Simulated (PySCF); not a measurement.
Ds⁹⁴⁺ (darmstadtium, charge +94) across methods

[Ne] 3s2 3p4, high-spin 3P determinant. All numbers are calculated (PySCF 2.14, the non-relativistic Hamiltonian (point nucleus), in an even-tempered Gaussian basis (16 s from 39 bohr⁻², ratio 2.5; 10 p from 51 bohr⁻², ratio 2.5; 4 d from 200 bohr⁻², ratio 2.7; 4 f from 290 bohr⁻², ratio 2.7)).

| method | E (hartree) | mean ε 3s β (eV) | mean ε 3p α (eV) | mean ε 3p β (eV) | Σ⟨r²⟩ (bohr²) | ⟨S²⟩ |
| --- | --- | --- | --- | --- | --- | --- |
| LDA | -26584.85 | -14762.9 | -14571.4 | -14538.8 | 0.1348 | 2.000 |
| PW91 | -26598.85 | -14767.6 | -14576.2 | -14544.6 | 0.1348 | 2.000 |
| r2SCAN | -26598.28 | -14771.5 | -14583.3 | -14547.5 | 0.1348 | 2.000 |
| PBE0 | -26597.85 | -14788.3 | -14598.4 | -14564.7 | 0.1348 | 2.000 |
| B97-3 | -26597.37 | -14790.7 | -14600.0 | -14566.3 | 0.1348 | 2.000 |
| UHF | -26597.71111 | -14850.9 | -14666.0 | -14626.8 | 0.1348 | 2.000 |
| PBE | -26597.65 | -14766.7 | -14575.3 | -14543.4 | 0.1348 | 2.000 |

A non-relativistic calculation at this Z misses sizeable relativistic shifts. Spin-orbit coupling is strong in this species (close to jj coupling), so the high-spin LS determinant is a model state, not a physical level.
